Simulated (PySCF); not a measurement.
Al(H)(OH)2(SH2) (AlH₅O₂S), SMILES S.[OH][AlH][OH] (of its parts, which are bonded in the computed structure), neutral, multiplicity 1. Atoms are numbered in the order given.

```xyz
9

Al     0.8365     0.2845    -0.1991
H      1.9503    -0.8073    -0.4911
O      0.9809     1.4124     1.0849
H      1.6207     1.3410     1.7939
O     -0.1921     0.8125    -1.4949
H     -0.3071     1.7447    -1.6907
S     -1.1332    -1.3095     0.4509
H     -1.5979    -0.5389    -0.5707
H     -0.7208    -2.2853    -0.3885
```
Charge 0, spin multiplicity 1.

Geometry: PBE0-D3(BJ)/def2-SVP. Other conformers were not sampled.

Computed with PBE0/pcSseg-1 (PySCF).

GIAO shieldings, no solvent; atoms listed in one row are averaged. δ = σ(ref) − σ: ¹H against TMS (σ = 31.56 ppm); ¹⁷O against H2O (σ = 334.2 ppm); ³³S against H2S (σ = 716.7 ppm), references at their B3LYP-D3(BJ)/def2-TZVP geometries, non-relativistic.

### Question
Estimate the chemical shifts. (An estimate is asked for; the answer gives what the named calculation found.)

### Answer

```
nucleus  atoms  count  δ (ppm)
-------  -----  -----  -------
¹H          H8      1     5.13
¹H          H2      1     4.53
¹H          H9      1     2.42
¹H          H4      1     1.55
¹H          H6      1     1.44
¹⁷O         O5      1     42.5
¹⁷O         O3      1     39.0
³³S         S7      1     76.5
```
